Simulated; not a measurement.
Values are calculated unless marked as measured or tabulated.
Dy2+, configuration [Xe] 4f10.

Code: a radial shooting solver on a logarithmic mesh with Libxc functionals. Model: scalar-relativistic Kohn-Sham, exchange-only LDA, spin-polarised, spherical densities, point nucleus; open shells are filled with parallel spins first (spin-orbit coupling, left out, can overturn this in heavy ions).

Energy parts (hartree):
part                   energy
total             -12142.2368
kinetic            13103.1975
electron-nucleus  -29702.3767
Hartree             4705.2133
exchange            -248.2709

Orbitals (lengths in bohr, moments of r in powers of bohr; <r^-3> diverges for s and p1/2; r(max) is where P^2 peaks):
orbital,occ.,eigenvalue (hartree),<r>,<r^-3>,r(max)
1s up,1,-1970.658,0.02113,-,0.01339
1s down,1,-1970.658,0.02113,-,0.01339
2s up,1,-328.5569,0.08983,-,0.07609
2s down,1,-328.5544,0.08983,-,0.07609
2p up,3,-291.6870,0.07948,12800,0.06170
2p down,3,-291.6853,0.07948,12800,0.06170
3s up,1,-73.48196,0.2348,-,0.2157
3s down,1,-73.41960,0.2347,-,0.2156
3p up,3,-62.16472,0.2337,2719,0.2119
3p down,3,-62.10275,0.2335,2723,0.2118
3d up,5,-47.57704,0.2123,364.2,0.1729
3d down,5,-47.52880,0.2121,364.7,0.1728
4s up,1,-14.92970,0.5303,-,0.4942
4s down,1,-14.79413,0.5303,-,0.4941
4p up,3,-11.20244,0.5621,612.3,0.5162
4p down,3,-11.06823,0.5622,611.7,0.5160
4d up,5,-6.12704,0.6102,68.55,0.5346
4d down,5,-5.99519,0.6108,68.40,0.5345
4f up,7,-0.62829,0.8558,9.123,0.5379
4f down,3,-0.51400,0.8976,8.775,0.5398
5s up,1,-2.29981,1.295,-,1.154
5s down,1,-2.22913,1.308,-,1.161
5p up,3,-1.42412,1.530,79.06,1.318
5p down,3,-1.37167,1.553,75.68,1.331

The highest occupied level is 4f down at -13.987 eV. The density falls to 0.001 e/bohr^3 at r = 3.42 bohr. For comparison, the ionisation energy in NIST's Atomic Spectra Database is 22.89 eV (semi-empirical). In exact Kohn-Sham theory the highest level is minus the ionisation energy, but local and semilocal functionals leave it too shallow, through self-interaction and a potential that decays too fast; potentials with the right tail come closer. Summed over all electrons, <r^2> = 38.56 bohr^2, which gives a Langevin (diamagnetic) susceptibility term of -30.5 x 10^-6 cm^3/mol. Spin moment in Bohr magnetons: 4.

Cost: the calculation behind this took 0.3 s (wall time) on one thread (processor not recorded).
